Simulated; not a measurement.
GaH2(OEt) (C2H7GaO). Charge 0, multiplicity 1. Geometry r2SCAN-D4/def2-SVP.

| atom | x (Å) | y (Å) | z (Å) |
| --- | --- | --- | --- |
| Ga1 | 0.397 | -2.037 | 0.870 |
| H2 | 0.563 | -3.462 | 0.282 |
| H3 | 0.807 | -1.446 | 2.255 |
| O4 | -0.417 | -0.908 | -0.248 |
| C5 | -0.661 | 0.456 | 0.019 |
| C6 | 0.214 | 1.341 | -0.850 |
| H7 | -1.728 | 0.665 | -0.194 |
| H8 | -0.497 | 0.701 | 1.090 |
| H9 | -0.022 | 2.406 | -0.694 |
| H10 | 1.281 | 1.186 | -0.616 |
| H11 | 0.062 | 1.100 | -1.914 |

(1) Estimate the orbital energies around the gap (eV) with PBE-D4/def2-SVP, revPBE-D4/def2-TZVP, PBE0-D4/def2-TZVP, BHLYP-D4/def2-TZVP, CAM-B3LYP-D4/def2-TZVP.

## Answers

(1) 
```tsv
orbital	PBE-D4/def2-SVP	revPBE-D4/def2-TZVP	PBE0-D4/def2-TZVP	BHLYP-D4/def2-TZVP	CAM-B3LYP-D4/def2-TZVP
HOMO−13	-19.95	-19.77	-23.26	-26.67	-24.78
HOMO−12	-19.93	-19.75	-23.18	-26.57	-24.71
HOMO−11	-19.84	-19.65	-23.10	-26.46	-24.63
HOMO−10	-17.86	-18.04	-20.53	-22.83	-22.15
HOMO−9	-14.55	-14.71	-16.84	-18.82	-18.44
HOMO−8	-12.11	-12.05	-13.80	-15.36	-15.41
HOMO−7	-11.08	-11.07	-12.78	-14.34	-14.35
HOMO−6	-10.10	-10.09	-11.67	-13.12	-13.22
HOMO−5	-9.67	-9.66	-11.24	-12.68	-12.74
HOMO−4	-8.84	-8.84	-10.32	-11.75	-11.81
HOMO−3	-8.69	-8.71	-10.20	-11.60	-11.68
HOMO−2	-7.48	-7.50	-8.83	-10.08	-10.25
HOMO−1	-6.41	-6.45	-7.95	-9.37	-9.39
HOMO	-6.33	-6.35	-7.82	-9.22	-9.27
LUMO	-1.89	-1.86	-1.20	-0.50	-0.33
LUMO+1	0.03	-0.10	0.72	1.49	1.61
LUMO+2	0.67	0.43	1.12	1.84	1.99
LUMO+3	1.46	1.11	1.86	2.48	2.64
LUMO+4	2.34	1.85	2.61	3.21	3.37
LUMO+5	2.47	2.03	2.86	3.52	3.64
```

Wall times with 11 atoms in the input: PBE-D4/def2-SVP single point, 3.3 s; revPBE-D4/def2-TZVP single point, 6 s; BHLYP-D4/def2-TZVP single point, 9.1 s; CAM-B3LYP-D4/def2-TZVP single point, 10 s; PBE0-D4/def2-TZVP single point, 11 s. They ran on 4 threads of Intel Xeon at 2.5 GHz. Launch command: `dft run in.yaml --threads 4 --pin off --events-out ev --progress --plain --max-ram 3916MiB`. Each time covers all that its run computed. The hosts were shared, and the program was a development build.
